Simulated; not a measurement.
An input meant for Ti₃Cl₃ (charge 0, doublet; atoms displaced at random, 0.03 Å in each coordinate; with a point charge).

```yaml
crystal:
  periodic: [false, false, false]
  atoms:
    - {symbol: Ti, position_ang: [0.598114, -0.551560, -1.102958]}
    - {symbol: Ti, position_ang: [-0.756221, -1.020660, 0.492875]}
    - {symbol: Ti, position_ang: [0.299658, 1.259906, 0.681672]}
    - {symbol: Cl, position_ang: [-0.665013, 3.227306, 0.409725]}
    - {symbol: Cl, position_ang: [-1.175293, -2.209703, -1.647309]}
    - {symbol: Cl, position_ang: [1.599758, -0.757113, 1.215907]}
basis:
  gaussian: {orbitals: def2-SVP, point_charges: [{charge: 1.00, position_ang: [5.359, -0.004, -0.926]}]}
magnetization: {spin_polarized: true, initial_magnetization: 1}
hamiltonian: {xc: {name: HF}}
correlation: {active_space: {window: {electrons: 2, orbitals: 1}}}
scf: {omitted_lower_state_checks: [starts]}
```

```sh
$ dft run in.yaml --threads 4 --pin off --events-out ev --progress --plain --max-ram 4787MiB
```

Problem. Predict how the program answers.

Solution. The input was rejected before any iteration.
```
Error: invalid value for `correlation.active_space`: it starts from restricted Hartree–Fock orbitals; set hamiltonian.xc: hf without magnetization.spin_polarized
```

The run behind this (6 atoms in its input) lasted 0.05 s of wall time on 4 threads of Arm Neoverse V1. The host was shared, and the program was a development build.
